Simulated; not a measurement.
Trial structure: WO, multiplicity 7.

```xyz
2

W     -0.0243    -0.0005    -1.0371
O      0.0243     0.0005     1.0371
```
Charge 0, spin multiplicity 7.

Question: What does the optimisation end at, by CAM-B3LYP/def2-TZVP with def2 ECPs, unrestricted?

Answer: After 3 energy evaluations the energy has fallen by 1.10 kcal/mol and the intended bonds are there. The end point (C∞v): minimum.

Final geometry:
```xyz
2

W     -0.0235    -0.0005    -1.0010
O      0.0235     0.0005     1.0010
```

At this level the state lies 85.9 kcal/mol above the end found at multiplicity 3. At the end point <S²> = 12.00. Spin–orbit coupling is left out, which matters for heavy atoms. Bonds are judged by distance (1.2 times the sum of covalent radii, 1.32 for bridging hydrogen, 1.5 where pieces are held stiffly; atoms across a flat four-ring of two O, N, S or halogen bridges, and doubly bridged s-block atoms, are not joined).
